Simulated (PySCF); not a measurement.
These compounds are isomers of formula C₅H₅NO₂Si.

A. SMILES N#Cc1ccc(O[SiH3])o1
B. `InChI=1S/C5H5NO2Si/c6-3-9-4-1-2-8-5(4)7/h1H,2,9H2`
C. SMILES C#C/C=C(\C#N)O[SiH2]O
D. SMILES N#C[Si@@H](C=O)/C=C\C=O

Spectrum 1. $^{1}$H NMR (500 MHz, computed): δ 12.07 (d, 1H), 9.60 (d, 1H), 7.48 (m, 1H), 7.45 (m, 1H), 4.67 (m, 1H). $^{13}$C{$^{1}$H} NMR (computed): δ 233.8 (CH), 198.2 (CH), 162.7 (CH), 147.9 (CH), 121.7 (C).

Spectrum 2. $^{1}$H NMR (500 MHz, computed): δ 7.38 (m, 1H), 5.72 (m, 1H), 5.10 (s, 3H). $^{13}$C{$^{1}$H} NMR (computed): δ 165.5 (C), 136.3 (CH), 121.8 (C), 116.7 (C), 94.1 (CH).

Spectrum 3. $^{1}$H NMR (500 MHz, computed): δ 8.19 (t, 1H), 5.15 (m, 2H), 4.84 (s, 2H). $^{13}$C{$^{1}$H} NMR (computed): δ 179.5 (C), 174.2 (CH), 134.4 (C), 123.3 (C), 77.6 (CH2).

Spectrum 4. $^{1}$H NMR (500 MHz, computed): δ 6.03 (d, 1H), 5.12 (s, 2H), 3.40 (d, 1H), 2.00 (br s, 1H). $^{13}$C{$^{1}$H} NMR (computed): δ 141.3 (C), 119.0 (C), 115.9 (CH), 101.9 (CH), 81.2 (C).

Gas phase, non-relativistic, single conformer, fast rotation and ring inversion assumed for equivalent nuclei. Shieldings: GIAO PBE0/pcSseg-1; structure optimised with GFN2-xTB; PySCF 2.14.

Shifts are taken against calculated references (same method and geometry level): TMS for $^{1}$H (31.72 ppm) and $^{13}$C (186.93 ppm). Where no couplings were computed, multiplicities follow the n + 1 count of equivalent neighbours, and m marks all less simple cases (inequivalent or close neighbours, rings, F or P nearby). Shifts are as computed. Against solution values, carbons near 30 ppm lie about +3 ppm off and those near 130 ppm about +5 ppm. Of 1211 compounds with measured shifts, 218 miss one by over three times the rms of a fit or turn the order of signals round; such compounds aren't used in these exercises. OH and NH positions are gas-phase values without hydrogen bonding to other molecules.

**Question.** Which spectrum belongs to which compound?

**Answer.** 1–D, 2–A, 3–B, 4–C.

- Spectrum 1 (D): 5 $^{13}$C signals; δC 198.2 is an aldehyde carbonyl carbon; δC 162.7 is a β carbon of a C=C–C=O unit.
- Spectrum 2 (A): 5 $^{13}$C signals; δC 165.5 is an aromatic carbon bearing oxygen; δC 136.3 is an aromatic CH.
- Spectrum 3 (B): 5 $^{13}$C signals; δC 179.5 is an ester carbonyl carbon; δC 174.2 is a β carbon of a C=C–C=O unit.
- Spectrum 4 (C): 5 $^{13}$C signals; δC 141.3 is an alkene carbon bearing oxygen; δC 119.0 is a nitrile carbon.

Time and hardware: 4 timed runs behind this (PBE0/pcSseg-1 NMR shielding; inputs of 14 atoms) took 20 to 99 s of wall time each, on one thread of various Arm Neoverse and Intel Xeon processors. The hosts were shared, so the times are rough.
